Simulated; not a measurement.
Reactions of `C[SiH2][GaH][NH2]`.

Computed with an electronic-structure code on PBE0-D4/def2-TZVP structures; ΔE is electronic, products minus reactants. CBS: MP2 limit from def2 TZ/QZ plus the TZ coupled-cluster correction, frozen cores. This one scheme is used for every species. Double bonds are as drawn, so ΔE can hold a change between cis and trans. For Br, Ga, Mg, Se outer-core shells are correlated without core-valence functions, which leaves a few kJ/mol of doubt a bond. Scalar relativity is left out up to krypton. One conformer a species, not always the lowest.

Q: Order these by ΔE at CCSD(T)/CBS, lowest first. (Estimate.)
A. `C[SiH2][GaH][NH2]` + HBr → `C[SiH2][GaH][Br]` + NH₃
B. `C[SiH2][GaH][NH2]` + `CC[SeH]` → `CC[Se][SiH2]C` + `[NH2][GaH2]`
C. `C[SiH2][GaH][NH2]` + `[CH3][MgH]` → `C[SiH2][GaH2]` + `[CH3][Mg][NH2]`
D. `C[SiH2][GaH][NH2]` + `N[SiH2]C(O)F` → `C[SiH2][GaH][CH](O)F` + `N[SiH2]N`
E. `C[SiH2][GaH][NH2]` → `[SiH3]C[NH][GaH2]`
F. `C[SiH2][GaH][NH2]` + `O[SiH3]` → `[NH2][GaH][O][SiH3]` + `C[SiH3]`
G. `C[SiH2][GaH][NH2]` + `[SiH3]/C=C/Br` → `C[SiH2][GaH][Br]` + `N/C=C/[SiH3]`
H. `C[SiH2][GaH][NH2]` → `C[N]([SiH3])[GaH2]`

A: G (-103.6 kJ/mol), A (-93.1 kJ/mol), F (-65.3 kJ/mol), B (-49.4 kJ/mol), C (-0.9 kJ/mol), D (+9.6 kJ/mol), H (+45.9 kJ/mol), E (+110.6 kJ/mol).

Largest T1 diagnostic: 0.015, for `[SiH3]C[NH][GaH2]`.

Wall times of runs on species here: PBE0-D4/def2-TZVP vibrational analysis (17 runs), 3.5 s to 3.1 min each. They ran on 2 to 4 threads of various AMD EPYC and Arm Neoverse processors (where recorded), plus one NVIDIA H100 GPU for one of the runs. Some shared hosts and GPUs; development build.
